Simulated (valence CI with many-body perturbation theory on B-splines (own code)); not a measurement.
**Sensitivity of CI+MBPT for Fl LXXIV**

Calculated by valence CI with perturbative core correlation (CI+MBPT): five valence electrons over a frozen Dirac-Fock core [Kr], a basis of 6 s, 6 p, 5 d, 5 f, 1 g functions for each j, with the one-electron correlation potential Σ1 (screened to all orders), the two-electron term Σ2, the three-electron term Σ3, Breit, model QED; selected single and double excitations, second order for the rest, scaled by the run's own slope (own B-spline code, finite nucleus).

The last digits are not significant, and no measured levels were compared; by estimate large intervals hold to a few tenths of a per cent, small ones and those within an open d or f shell to about a per cent. The list stops below the first excitations out of the core. Only levels of the ground parity were solved; by the run's estimate the other parity begins above the list, which can be wrong where configurations are misplaced. The start configuration was taken from a lighter ion of the sequence.

The reference run has the lowest level (4d3/2^4 4d5/2) J=5/2 and an ionisation energy of 5605.90 eV. Its largest variational space holds 10000 state functions.

Levels are named by their leading jj configuration (3d3/2^4 stands for four electrons in 3d with j = 3/2), which in mixed levels can hold well under half, so a name can repeat and another be missing. Letters in brackets count levels of one name in rising energy.

Changed runs:
A. logarithmic knot step 0.27 → 0.2
B. three-electron term on → off
C. scale of Σ1 1 → 1.1; screening of Σ1 on → off
D. cutoff of virtual states (hartree) 25992 → 338 (bad on purpose)

Excitation energies of the reference run in cm⁻¹, and shifts in cm⁻¹:

```
                      Level  Reference        A      B      C      D
(4d3/2^3 4d5/2^2) J=5/2 [a]    1303510     +1.2   -849   +910   -548
(4d3/2^3 4d5/2^2) J=7/2 [a]    1366440     +1.3    +89   +908   -509
   (4d3/2^3 4d5/2^2) J=11/2    1377750     +1.2   +167   +909   -489
(4d3/2^3 4d5/2^2) J=3/2 [a]    1378660     +1.2   +468   +909   -512
    (4d3/2^3 4d5/2^2) J=9/2    1409910     +1.3   +436   +910   -476
(4d3/2^3 4d5/2^2) J=5/2 [b]    1434310     +1.4   +803   +910   -481
(4d3/2^3 4d5/2^2) J=7/2 [b]    1455820     +1.4  +1407   +910   -453
    (4d3/2^3 4d5/2^2) J=1/2    1466610     +1.4  +1277   +915   -470
(4d3/2^3 4d5/2^2) J=3/2 [b]    1571020     +1.2  +2482   +911   -429
     Ionisation energy (eV)    5605.90  +0.0021  +0.16  +0.43  -0.50
```

Run times: 5 timed runs behind this took 53 to 80 s of wall time each (median 68 s), on one thread of Arm Neoverse N1. The hosts were shared with other jobs.
